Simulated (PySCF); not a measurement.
PySCF input file for VBr₄, SMILES [V]([Br])([Br])([Br])[Br] (connectivity only; charge and spin as stated), neutral, multiplicity 2, PBE/def2-TZVP. Coordinates come from a B3LYP-D3(BJ)/def2-SVP optimisation. The spin state was assumed, not searched.

```python
import numpy as np
from pyscf import gto, scf, dft, lo
from pyscf.data import radii
from pyscf.prop.polarizability import uks as pol

mol = gto.M(
    atom='''
    V     0.00000000    0.00000000    0.00000000
    Br   -1.30489758    1.30489765    1.35717590
    Br   -1.30489759   -1.30489765   -1.35717590
    Br    1.30489759    1.30489752   -1.35717602
    Br    1.30489758   -1.30489752    1.35717602
    ''',
    basis='def2-TZVP',
    charge=0,
    spin=1,
    max_memory=1600,
    verbose=4,
)
mf = dft.UKS(mol, xc='pbe').density_fit(auxbasis='def2-universal-jkfit')
mf.grids.level = 3
mf.conv_tol = 1e-10
mf.max_cycle = 100
mf.kernel()
fine, coarse = mf.grids, dft.Grids(mol).set(level=1).build(with_non0tab=True)
for _ in range(3):  # follow internal instabilities
    mf.grids = coarse
    mo, _, stable, _ = mf.stability(return_status=True, nroots=4)
    mf.grids = fine
    if stable:
        break
    mf.kernel(mf.make_rdm1(mo, mf.mo_occ))
mf.analyze()

# [left out here: the lines that compute and print the populations, bond orders and multipoles]
```

Output:

```
PySCF version 2.14.0

[INPUT] verbose = 4
[INPUT] num. atoms = 5
[INPUT] num. electrons = 163
[INPUT] charge = 0
[INPUT] spin (= nelec alpha-beta = 2S) = 1
[INPUT] symmetry False subgroup None
[INPUT] Mole.unit = angstrom
[INPUT] Symbol           X                Y                Z      unit          X                Y                Z       unit  Magmom
[INPUT]  1 V      0.000000000000   0.000000000000   0.000000000000 AA    0.000000000000   0.000000000000   0.000000000000 Bohr   0.0
[INPUT]  2 Br    -1.304897580000   1.304897650000   1.357175900000 AA   -2.465899046808   2.465899179089   2.564690753860 Bohr   0.0
[INPUT]  3 Br    -1.304897590000  -1.304897650000  -1.357175900000 AA   -2.465899065705  -2.465899179089  -2.564690753860 Bohr   0.0
[INPUT]  4 Br     1.304897590000   1.304897520000  -1.357176020000 AA    2.465899065705   2.465898933424  -2.564690980627 Bohr   0.0
[INPUT]  5 Br     1.304897580000  -1.304897520000   1.357176020000 AA    2.465899046808  -2.465898933424   2.564690980627 Bohr   0.0

nuclear repulsion = 1783.73819087499
number of shells = 79
number of NR pGTOs = 504
number of NR cGTOs = 237
basis = def2-TZVP
ecp = {}


[settings echo left out]
init E= -11235.3344858168

WARN: alpha nocc = 82  HOMO -0.274106328816635 >= LUMO -0.273981335852856

  beta  nocc = 81  HOMO = -0.314449824977901  LUMO = -0.274106328816632

WARN: HOMO -0.274106328816635 >= LUMO -0.274106328816632

cycle= 1 E= -11237.8248030578  delta_E= -2.49  |g|= 2.14  |ddm|= 2.38
  alpha nocc = 82  HOMO = 0.0345857464746704  LUMO = 0.128218612258362
  beta  nocc = 81  HOMO = -0.195905510853074  LUMO = 0.0359875267227761
  HOMO = 0.0345857464747  LUMO = 0.0359875267228  gap/eV = 0.03814
cycle= 2 E= -11232.2791636969  delta_E= 5.55  |g|= 3.53  |ddm|= 5.49
  alpha nocc = 82  HOMO = -0.264230174520157  LUMO = -0.242300916013248
  beta  nocc = 81  HOMO = -0.305521690133502  LUMO = -0.25888310426323
  HOMO = -0.26423017452  LUMO = -0.258883104263  gap/eV = 0.14550
[...]
pop of  0 V 5s        0.00547 | 0.00439
pop of  0 V 6s        0.00066 | 0.00051
pop of  0 V 2px       0.99998 | 0.99998
pop of  0 V 2py       0.99998 | 0.99998
pop of  0 V 2pz       0.99998 | 0.99998
pop of  0 V 3px       0.99988 | 0.99986
pop of  0 V 3py       0.99988 | 0.99986
pop of  0 V 3pz       0.99987 | 0.99987
pop of  0 V 4px       0.00371 | 0.00319
pop of  0 V 4py       0.00371 | 0.00319
pop of  0 V 4pz       0.00361 | 0.00336
pop of  0 V 5px       0.00174 | 0.00141
pop of  0 V 5py       0.00174 | 0.00141
pop of  0 V 5pz       0.00188 | 0.00173
pop of  0 V 3dxy      0.31779 | 0.28206
pop of  0 V 3dyz      0.36687 | 0.31519
pop of  0 V 3dz^2     0.30794 | 0.23928
pop of  0 V 3dxz      0.36687 | 0.31519
pop of  0 V 3dx2-y2    0.99045 | 0.16975
pop of  0 V 4dxy      0.00071 | 0.00063
pop of  0 V 4dyz      0.00083 | 0.00074
pop of  0 V 4dz^2     0.00022 | 0.00038
pop of  0 V 4dxz      0.00083 | 0.00074
pop of  0 V 4dx2-y2    0.00077 | 0.00057
pop of  0 V 5dxy      0.00017 | 0.00016
pop of  0 V 5dyz      0.00017 | 0.00016
pop of  0 V 5dz^2     0.00009 | 0.00010
pop of  0 V 5dxz      0.00017 | 0.00016
pop of  0 V 5dx2-y2    0.00008 | 0.00007
pop of  0 V 6dxy      0.00066 | 0.00061
pop of  0 V 6dyz      0.00068 | 0.00062
pop of  0 V 6dz^2     0.00092 | 0.00085
pop of  0 V 6dxz      0.00068 | 0.00062
pop of  0 V 6dx2-y2    0.00206 | 0.00067
pop of  0 V 4f-3      0.00014 | 0.00014
pop of  0 V 4f-2      0.00015 | 0.00016
pop of  0 V 4f-1      0.00015 | 0.00017
pop of  0 V 4f+0      0.00015 | 0.00015
pop of  0 V 4f+1      0.00015 | 0.00017
pop of  0 V 4f+2      0.00014 | 0.00013
pop of  0 V 4f+3      0.00014 | 0.00014
pop of  1 Br 1s        0.99999 | 0.99999
pop of  1 Br 2s        0.99961 | 0.99961
pop of  1 Br 3s        0.99946 | 0.99946
pop of  1 Br 4s        0.96966 | 0.96939
pop of  1 Br 5s        0.00087 | 0.00079
pop of  1 Br 6s        0.00093 | 0.00093
pop of  1 Br 2px       0.99999 | 0.99999
pop of  1 Br 2py       0.99999 | 0.99999
pop of  1 Br 2pz       0.99999 | 0.99999
pop of  1 Br 3px       0.99985 | 0.99985
pop of  1 Br 3py       0.99985 | 0.99985
pop of  1 Br 3pz       0.99985 | 0.99985
pop of  1 Br 4px       0.88644 | 0.88124
pop of  1 Br 4py       0.88644 | 0.88124
pop of  1 Br 4pz       0.85326 | 0.87573
pop of  1 Br 5px       0.00072 | 0.00025
pop of  1 Br 5py       0.00072 | 0.00025
pop of  1 Br 5pz       0.00030 | 0.00026
pop of  1 Br 6px       0.00013 | 0.00012
pop of  1 Br 6py       0.00013 | 0.00012
pop of  1 Br 6pz       0.00012 | 0.00012
pop of  1 Br 3dxy      0.99994 | 0.99994
pop of  1 Br 3dyz      0.99994 | 0.99994
pop of  1 Br 3dz^2     0.99994 | 0.99994
pop of  1 Br 3dxz      0.99994 | 0.99994
pop of  1 Br 3dx2-y2    0.99994 | 0.99994
pop of  1 Br 4dxy      0.00183 | 0.00176
pop of  1 Br 4dyz      0.00188 | 0.00171
pop of  1 Br 4dz^2     0.00117 | 0.00115
pop of  1 Br 4dxz      0.00188 | 0.00171
pop of  1 Br 4dx2-y2    0.00138 | 0.00114
pop of  1 Br 5dxy      0.00019 | 0.00018
pop of  1 Br 5dyz      0.00020 | 0.00016
pop of  1 Br 5dz^2     0.00024 | 0.00022
pop of  1 Br 5dxz      0.00020 | 0.00016
pop of  1 Br 5dx2-y2    0.00025 | 0.00022
pop of  1 Br 6dxy      0.00001 | 0.00001
pop of  1 Br 6dyz      0.00001 | 0.00001
pop of  1 Br 6dz^2     0.00001 | 0.00001
pop of  1 Br 6dxz      0.00001 | 0.00001
pop of  1 Br 6dx2-y2    0.00001 | 0.00001
pop of  1 Br 4f-3      0.00007 | 0.00008
pop of  1 Br 4f-2      0.00017 | 0.00017
pop of  1 Br 4f-1      0.00008 | 0.00007
pop of  1 Br 4f+0      0.00006 | 0.00006
pop of  1 Br 4f+1      0.00008 | 0.00007
pop of  1 Br 4f+2      0.00010 | 0.00008
pop of  1 Br 4f+3      0.00007 | 0.00008
pop of  2 Br 1s        0.99999 | 0.99999
pop of  2 Br 2s        0.99961 | 0.99961
pop of  2 Br 3s        0.99946 | 0.99946
pop of  2 Br 4s        0.96966 | 0.96939
pop of  2 Br 5s        0.00087 | 0.00079
pop of  2 Br 6s        0.00093 | 0.00093
pop of  2 Br 2px       0.99999 | 0.99999
pop of  2 Br 2py       0.99999 | 0.99999
pop of  2 Br 2pz       0.99999 | 0.99999
pop of  2 Br 3px       0.99985 | 0.99985
pop of  2 Br 3py       0.99985 | 0.99985
pop of  2 Br 3pz       0.99985 | 0.99985
pop of  2 Br 4px       0.88644 | 0.88124
pop of  2 Br 4py       0.88644 | 0.88124
pop of  2 Br 4pz       0.85326 | 0.87573
pop of  2 Br 5px       0.00072 | 0.00025
pop of  2 Br 5py       0.00072 | 0.00025
pop of  2 Br 5pz       0.00030 | 0.00026
pop of  2 Br 6px       0.00013 | 0.00012
pop of  2 Br 6py       0.00013 | 0.00012
pop of  2 Br 6pz       0.00012 | 0.00012
pop of  2 Br 3dxy      0.99994 | 0.99994
pop of  2 Br 3dyz      0.99994 | 0.99994
pop of  2 Br 3dz^2     0.99994 | 0.99994
pop of  2 Br 3dxz      0.99994 | 0.99994
pop of  2 Br 3dx2-y2    0.99994 | 0.99994
pop of  2 Br 4dxy      0.00183 | 0.00176
pop of  2 Br 4dyz      0.00188 | 0.00171
pop of  2 Br 4dz^2     0.00117 | 0.00115
pop of  2 Br 4dxz      0.00188 | 0.00171
pop of  2 Br 4dx2-y2    0.00138 | 0.00114
pop of  2 Br 5dxy      0.00019 | 0.00018
pop of  2 Br 5dyz      0.00020 | 0.00016
pop of  2 Br 5dz^2     0.00024 | 0.00022
pop of  2 Br 5dxz      0.00020 | 0.00016
pop of  2 Br 5dx2-y2    0.00025 | 0.00022
pop of  2 Br 6dxy      0.00001 | 0.00001
pop of  2 Br 6dyz      0.00001 | 0.00001
pop of  2 Br 6dz^2     0.00001 | 0.00001
pop of  2 Br 6dxz      0.00001 | 0.00001
pop of  2 Br 6dx2-y2    0.00001 | 0.00001
pop of  2 Br 4f-3      0.00007 | 0.00008
pop of  2 Br 4f-2      0.00017 | 0.00017
pop of  2 Br 4f-1      0.00008 | 0.00007
pop of  2 Br 4f+0      0.00006 | 0.00006
pop of  2 Br 4f+1      0.00008 | 0.00007
pop of  2 Br 4f+2      0.00010 | 0.00008
pop of  2 Br 4f+3      0.00007 | 0.00008
pop of  3 Br 1s        0.99999 | 0.99999
pop of  3 Br 2s        0.99961 | 0.99961
pop of  3 Br 3s        0.99946 | 0.99946
pop of  3 Br 4s        0.96966 | 0.96939
pop of  3 Br 5s        0.00087 | 0.00079
pop of  3 Br 6s        0.00093 | 0.00093
pop of  3 Br 2px       0.99999 | 0.99999
pop of  3 Br 2py       0.99999 | 0.99999
pop of  3 Br 2pz       0.99999 | 0.99999
pop of  3 Br 3px       0.99985 | 0.99985
pop of  3 Br 3py       0.99985 | 0.99985
pop of  3 Br 3pz       0.99985 | 0.99985
pop of  3 Br 4px       0.88644 | 0.88124
pop of  3 Br 4py       0.88644 | 0.88124
pop of  3 Br 4pz       0.85326 | 0.87573
pop of  3 Br 5px       0.00072 | 0.00025
pop of  3 Br 5py       0.00072 | 0.00025
pop of  3 Br 5pz       0.00030 | 0.00026
pop of  3 Br 6px       0.00013 | 0.00012
pop of  3 Br 6py       0.00013 | 0.00012
pop of  3 Br 6pz       0.00012 | 0.00012
pop of  3 Br 3dxy      0.99994 | 0.99994
pop of  3 Br 3dyz      0.99994 | 0.99994
pop of  3 Br 3dz^2     0.99994 | 0.99994
pop of  3 Br 3dxz      0.99994 | 0.99994
pop of  3 Br 3dx2-y2    0.99994 | 0.99994
pop of  3 Br 4dxy      0.00183 | 0.00176
pop of  3 Br 4dyz      0.00188 | 0.00171
pop of  3 Br 4dz^2     0.00117 | 0.00115
pop of  3 Br 4dxz      0.00188 | 0.00171
pop of  3 Br 4dx2-y2    0.00138 | 0.00114
pop of  3 Br 5dxy      0.00019 | 0.00018
pop of  3 Br 5dyz      0.00020 | 0.00016
pop of  3 Br 5dz^2     0.00024 | 0.00022
pop of  3 Br 5dxz      0.00020 | 0.00016
pop of  3 Br 5dx2-y2    0.00025 | 0.00022
pop of  3 Br 6dxy      0.00001 | 0.00001
pop of  3 Br 6dyz      0.00001 | 0.00001
pop of  3 Br 6dz^2     0.00001 | 0.00001
pop of  3 Br 6dxz      0.00001 | 0.00001
pop of  3 Br 6dx2-y2    0.00001 | 0.00001
pop of  3 Br 4f-3      0.00007 | 0.00008
pop of  3 Br 4f-2      0.00017 | 0.00017
pop of  3 Br 4f-1      0.00008 | 0.00007
pop of  3 Br 4f+0      0.00006 | 0.00006
pop of  3 Br 4f+1      0.00008 | 0.00007
pop of  3 Br 4f+2      0.00010 | 0.00008
pop of  3 Br 4f+3      0.00007 | 0.00008
pop of  4 Br 1s        0.99999 | 0.99999
pop of  4 Br 2s        0.99961 | 0.99961
pop of  4 Br 3s        0.99946 | 0.99946
pop of  4 Br 4s        0.96966 | 0.96939
pop of  4 Br 5s        0.00087 | 0.00079
pop of  4 Br 6s        0.00093 | 0.00093
pop of  4 Br 2px       0.99999 | 0.99999
pop of  4 Br 2py       0.99999 | 0.99999
pop of  4 Br 2pz       0.99999 | 0.99999
pop of  4 Br 3px       0.99985 | 0.99985
pop of  4 Br 3py       0.99985 | 0.99985
pop of  4 Br 3pz       0.99985 | 0.99985
pop of  4 Br 4px       0.88644 | 0.88124
pop of  4 Br 4py       0.88644 | 0.88124
pop of  4 Br 4pz       0.85326 | 0.87573
pop of  4 Br 5px       0.00072 | 0.00025
pop of  4 Br 5py       0.00072 | 0.00025
pop of  4 Br 5pz       0.00030 | 0.00026
pop of  4 Br 6px       0.00013 | 0.00012
pop of  4 Br 6py       0.00013 | 0.00012
pop of  4 Br 6pz       0.00012 | 0.00012
pop of  4 Br 3dxy      0.99994 | 0.99994
pop of  4 Br 3dyz      0.99994 | 0.99994
pop of  4 Br 3dz^2     0.99994 | 0.99994
pop of  4 Br 3dxz      0.99994 | 0.99994
pop of  4 Br 3dx2-y2    0.99994 | 0.99994
pop of  4 Br 4dxy      0.00183 | 0.00176
pop of  4 Br 4dyz      0.00188 | 0.00171
pop of  4 Br 4dz^2     0.00117 | 0.00115
pop of  4 Br 4dxz      0.00188 | 0.00171
pop of  4 Br 4dx2-y2    0.00138 | 0.00114
pop of  4 Br 5dxy      0.00019 | 0.00018
pop of  4 Br 5dyz      0.00020 | 0.00016
pop of  4 Br 5dz^2     0.00024 | 0.00022
pop of  4 Br 5dxz      0.00020 | 0.00016
pop of  4 Br 5dx2-y2    0.00025 | 0.00022
pop of  4 Br 6dxy      0.00001 | 0.00001
pop of  4 Br 6dyz      0.00001 | 0.00001
pop of  4 Br 6dz^2     0.00001 | 0.00001
pop of  4 Br 6dxz      0.00001 | 0.00001
pop of  4 Br 6dx2-y2    0.00001 | 0.00001
pop of  4 Br 4f-3      0.00007 | 0.00008
pop of  4 Br 4f-2      0.00017 | 0.00017
pop of  4 Br 4f-1      0.00008 | 0.00007
pop of  4 Br 4f+0      0.00006 | 0.00006
pop of  4 Br 4f+1      0.00008 | 0.00007
pop of  4 Br 4f+2      0.00010 | 0.00008
pop of  4 Br 4f+3      0.00007 | 0.00008
In total            82.00000 | 81.00000
 [note: PySCF takes these on meta-Lowdin orbitals]
 ** Mulliken atomic charges   ( Nelec_alpha | Nelec_beta ) **
charge of  0V =      0.90265  (    11.56845     10.52889 )
charge of  1Br =     -0.22566  (    17.60789     17.61778 )
charge of  2Br =     -0.22566  (    17.60789     17.61778 )
charge of  3Br =     -0.22567  (    17.60789     17.61778 )
charge of  4Br =     -0.22566  (    17.60789     17.61778 )
Dipole moment(X, Y, Z, Debye): -0.00004, -0.00000,  0.00004
Mulliken charges [ 0.7376 -0.1844 -0.1844 -0.1844 -0.1844] spin [ 1.0734 -0.0183 -0.0183 -0.0183 -0.0183]
lowdin charges [-1.118   0.2795  0.2795  0.2795  0.2795] spin [ 1.0078 -0.0019 -0.0019 -0.0019 -0.0019]
meta_lowdin charges [ 0.9027 -0.2257 -0.2257 -0.2257 -0.2257] spin [ 1.0396 -0.0099 -0.0099 -0.0099 -0.0099]
bond order V1-Br2: Mayer 1.254, Wiberg (Lowdin) 1.977
bond order V1-Br3: Mayer 1.254, Wiberg (Lowdin) 1.977
bond order V1-Br4: Mayer 1.254, Wiberg (Lowdin) 1.977
bond order Br3-Br4: Mayer 0.051, Wiberg (Lowdin) 0.124
bond order V1-Br5: Mayer 1.254, Wiberg (Lowdin) 1.977
bond order Br2-Br5: Mayer 0.051, Wiberg (Lowdin) 0.124
dipole / D [-0. -0.  0.] traceless quadrupole (Buckingham) / D A [[-2.110e-01 -1.000e-04  0.000e+00]
 [-1.000e-04 -2.110e-01  1.000e-04]
 [ 0.000e+00  1.000e-04  4.221e-01]]
ESP charges [-0.0936  0.0234  0.0234  0.0234  0.0234]
Isotropic polarizability 129.149445254
Polarizability anisotropy 4.87907539951
```

The calculation finished and met its thresholds.
